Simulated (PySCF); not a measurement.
# Simulated characterisation data

- GFN2-xTB structure
- spin–spin couplings from B3LYP/pcJ-1 (spin–dipole term left out of most H,H and C,H couplings)
- NMR shieldings at PBE0/pcSseg-1/GIAO
- code: PySCF 2.14
- a single conformation, non-relativistic, no solvent, one averaged value for each set of equivalent atoms

Shifts are taken against calculated references (same method and geometry level): ¹H, ¹³C vs TMS. Multiplet labels drop J under 1 Hz and among equivalent protons, and merge close values. Unscaled 3J(H,H) run several per cent high. Where no couplings were computed, multiplicities follow the n + 1 count of equivalent neighbours, and m marks all less simple cases (inequivalent or close neighbours, rings, F or P nearby). Shifts are as computed. Against solution values, carbons near 30 ppm lie about +3 ppm off and those near 130 ppm about +5 ppm; carbons on Cl a further +6 ppm. Of 1211 compounds with measured shifts, 218 miss one by over three times the rms of a fit or turn the order of signals round; such compounds aren't used in these exercises. Carbons bonded to Cl come out too deshielded.

**1.** SMILES ClC1=C[C@@H]2C=C[C@H]12, C₆H₅Cl. ¹H NMR (600 MHz, computed): δ 7.02 (m, 1H), 6.88 (m, 1H), 6.47 (d, 1H), 3.95 (m, 1H), 3.90 (m, 1H). ¹³C{¹H} NMR (computed): δ 158.1, 153.6, 153.2, 145.5, 59.7, 47.6.

**2.** SMILES CC(C)OC=O, C₄H₈O₂. ¹H NMR (600 MHz, computed): δ 8.11 (d, J = 1.4 Hz, 1H), 5.19 (sept of d, J = 6.7, 1.4 Hz, 1H), 1.33 (d, J = 6.7 Hz, 6H). ¹³C{¹H} NMR (computed): δ 165.3, 69.6, 23.5.

Wall time of the runs: PBE0/pcSseg-1 NMR shielding (2 runs, 12 to 14 atoms), 13 to 15 s each; B3LYP/pcJ-1 indirect spin-spin coupling (14 atoms), 42 s. They ran on one thread of Arm Neoverse V1 (where recorded). The times give a sense of scale, and aren't a controlled comparison. Some hosts were shared with other jobs.
